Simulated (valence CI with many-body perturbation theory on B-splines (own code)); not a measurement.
# Level structure of Fm35+

Method: valence CI with perturbative core correlation (CI+MBPT): five valence electrons over a frozen Dirac-Fock core [Kr] 4d10 4f14, a basis of 9 s, 9 p, 8 d, 6 f, 3 g, 1 h functions for each j, with the one-electron correlation potential Σ1, the two-electron term Σ2, the three-electron term Σ3, Breit, model QED; selected CI, second order for the rest (own B-spline code, finite nucleus).

The last digits are not significant, and no measured levels were compared; by estimate large intervals hold to a few tenths of a per cent, small ones and those within an open d or f shell to about a per cent. The list stops below the first excitations out of the core.

Levels 1 to 9 of 9, with energies above the lowest level, (5s^2 5p1/2^2 5p3/2) J=3/2. "Leading %" is the weight of the configuration and term that name the level; weights of strongly mixed levels are sums over their largest components and can fall short. In the jj column 3d3/2^4 stands for four electrons in 3d with j = 3/2. Lifetimes count E1, E2, E3, M1 and M2 decay at the calculated energies, and are blank where another channel may lead or the interval is too uncertain; long ones can be off by a factor of two.

```json
{"No.": "1", "Configuration": "5s2 5p3", "Term": "2P°", "J": "3/2", "E (cm⁻¹)": "0", "Leading %": "48", "Lifetime": "", "g": "1.348", "Leading jj": "5s^2 5p1/2^2 5p3/2 (100 %)"}
{"No.": "2", "Configuration": "5s2 5p3", "Term": "4S°", "J": "3/2", "E (cm⁻¹)": "951760", "Leading %": "55", "Lifetime": "63.8 ns", "g": "1.462", "Leading jj": "5s^2 5p1/2 5p3/2^2 (99 %)"}
{"No.": "3", "Configuration": "5s2 5p3", "Term": "2D°", "J": "5/2", "E (cm⁻¹)": "982260", "Leading %": "99", "Lifetime": "178 ns", "g": "1.197", "Leading jj": "5s^2 5p1/2 5p3/2^2 (99 %)"}
{"No.": "4", "Configuration": "5s2 5p3", "Term": "2P°", "J": "1/2", "E (cm⁻¹)": "1022200", "Leading %": "99", "Lifetime": "89.7 ns", "g": "0.661", "Leading jj": "5s^2 5p1/2 5p3/2^2 (99 %)"}
{"No.": "5", "Configuration": "5s2 5p2 5d", "Term": "2D", "J": "3/2", "E (cm⁻¹)": "1047100", "Leading %": "41", "Lifetime": "31.9 ps", "g": "0.788", "Leading jj": "5s^2 5p1/2^2 5d3/2 (99 %)"}
{"No.": "6", "Configuration": "5s2 5p2 5d", "Term": "2D", "J": "5/2", "E (cm⁻¹)": "1260500", "Leading %": "33", "Lifetime": "2.71 ps", "g": "1.206", "Leading jj": "5s^2 5p1/2^2 5d5/2 (98 %)"}
{"No.": "7", "Configuration": "5s 5p4", "Term": "4P", "J": "5/2", "E (cm⁻¹)": "1634400", "Leading %": "68", "Lifetime": "3.66 ps", "g": "1.471", "Leading jj": "5s 5p1/2^2 5p3/2^2 (96 %)"}
{"No.": "8", "Configuration": "5s 5p4", "Term": "2S", "J": "1/2", "E (cm⁻¹)": "1719800", "Leading %": "61", "Lifetime": "1.85 ps", "g": "2.059", "Leading jj": "5s 5p1/2^2 5p3/2^2 (95 %)"}
{"No.": "9", "Configuration": "5s 5p4", "Term": "2P", "J": "3/2", "E (cm⁻¹)": "1727400", "Leading %": "46", "Lifetime": "909 fs", "g": "1.184", "Leading jj": "5s 5p1/2^2 5p3/2^2 (93 %)"}
```

The ionisation energy to 5s2 5p2 3P_0 of the next ion comes out as 1225 eV (NIST: 1230 ± 60 eV (theoretical)). All 9 levels together are meant to be complete up to 1970000 cm⁻¹.

Run time: the calculation behind this took 2.8 min on one thread of Arm Neoverse V1. The host was shared with other jobs.
